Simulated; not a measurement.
Polarisabilities and homonuclear dispersion coefficients (atomic units). Code: a radial shooting solver on a logarithmic mesh with Libxc functionals. Model: non-relativistic Kohn-Sham, LDA (Slater exchange, VWN5 correlation), spin-polarised, spherical densities, point nucleus; open shells are filled with parallel spins first. Response by self-consistent Sternheimer equations with the Hartree and adiabatic LDA kernel. For heavy and open-shell atoms this level of theory can miss by tens of per cent. "Uncoupled" leaves out the induced potential. Quadrupole and octupole values are given only where no p, d or f shell is open. The Sternheimer factor gamma scales a distant field gradient at the nucleus by 1 - gamma.

Ar+: configuration [Ne] 3s2 3p5; alpha1 (bohr^3) 7.095; alpha1, uncoupled 11.11; C6 32.07
Ga: configuration [Ar] 3d10 4s2 4p1; alpha1 (bohr^3) 59.25; alpha1, uncoupled 80.90; C6 491.2; recommended alpha1 50 +/- 3
Se2+: configuration [Ar] 3d10 4s2 4p2; alpha1 (bohr^3) 9.355; alpha1, uncoupled 15.11; C6 43.85
Zn+: configuration [Ar] 3d10 4s1; alpha1 (bohr^3) 16.97; alpha1, uncoupled 24.02; alpha2 (bohr^5) 71.08; alpha3 (bohr^7) 648.8; C6 70.86; C8 1781; Sternheimer gamma -9.96
Co: configuration [Ar] 3d7 4s2; alpha1 (bohr^3) 51.55; alpha1, uncoupled 94.04; C6 429.9; recommended alpha1 55 +/- 4

Recommended values: Schwerdtfeger and Nagle, table of static dipole polarisabilities (2023 update), measured or computed.

Cost: 5 timed runs behind this took 0.55 to 2.8 s of wall time each (median 0.6 s), on one thread (processor not recorded).
